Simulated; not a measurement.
C3H12AsIn, charge +1, doublet, at a GFN2-xTB geometry (such geometries of metal compounds can be far from the true shape) (a state made from the parent by changing its charge; the spin is typed, not shown lowest) (all electrons, no relativity); BLYP/STO-3G.

The input:
Input:
```yaml
crystal:
  periodic: [false, false, false]
  atoms:
    - {symbol: In, position_ang: [-0.01769784, 0.36759363, 0.89775129]}
    - {symbol: C, position_ang: [2.18799080, 1.16977293, 0.70122461]}
    - {symbol: H, position_ang: [2.76210586, 0.42379118, 1.23999753]}
    - {symbol: H, position_ang: [2.22758861, 2.15105131, 1.16173724]}
    - {symbol: H, position_ang: [2.39608785, 1.18612194, -0.36408780]}
    - {symbol: C, position_ang: [-0.98582131, -1.25084585, 2.09430197]}
    - {symbol: H, position_ang: [-1.95685272, -1.46855813, 1.64932627]}
    - {symbol: H, position_ang: [-1.10815503, -0.91613224, 3.12349966]}
    - {symbol: H, position_ang: [-0.34276915, -2.13023535, 2.05762486]}
    - {symbol: C, position_ang: [-0.68393802, 2.39536661, -0.09689251]}
    - {symbol: H, position_ang: [-0.51177652, 3.17973777, 0.63233389]}
    - {symbol: H, position_ang: [-1.73740560, 2.22377920, -0.29208272]}
    - {symbol: H, position_ang: [-0.09121499, 2.51145826, -0.99882864]}
    - {symbol: As, position_ang: [-0.10355377, -1.05252541, -1.83875029]}
    - {symbol: H, position_ang: [0.55474527, -2.35296501, -2.13200987]}
    - {symbol: H, position_ang: [0.36386285, -0.46921095, -3.12825232]}
    - {symbol: H, position_ang: [-1.38113689, -1.50334922, -2.45211569]}
basis:
  gaussian:
    orbitals: STO-3G
hamiltonian:
  xc: blyp
total_charge: 1
magnetization: {spin_polarized: true, initial_magnetization: 1}
accuracy: high
```

The log (banner, timings and long lists left out):

```
Functional definition: BLYP
1397 factors; integrals over basis functions are off by at most 7.3e-9 eV
mean field evaluation 1: about -218081.4491 eV, gradient 4.6e1 eV
mean field evaluation 2: about -218069.8364 eV, gradient 5.5e1 eV
mean field evaluation 4: about -218100.0014 eV, gradient 3.1e0 eV
mean field evaluation 8: about -218099.8907 eV, gradient 3.8e-1 eV
mean field evaluation 16: about -218099.8921 eV, gradient 3.5e-5 eV
mean field evaluation 32: about -218098.7138 eV, gradient 1.2e1 eV
mean field -218099.89214709 eV, -8015.0232029891 hartree, gradient 3.8e-8 eV, S^2 0.754083; 2 other end points of the search recorded, 0 dependent functions left out
reference -218099.89221478 eV, -8015.0232054766 hartree; 56, 55 occupied and 16, 17 virtual orbitals, 1397 factors
Total energy: -218099.89221478 eV, -8015.0232054766 hartree
```
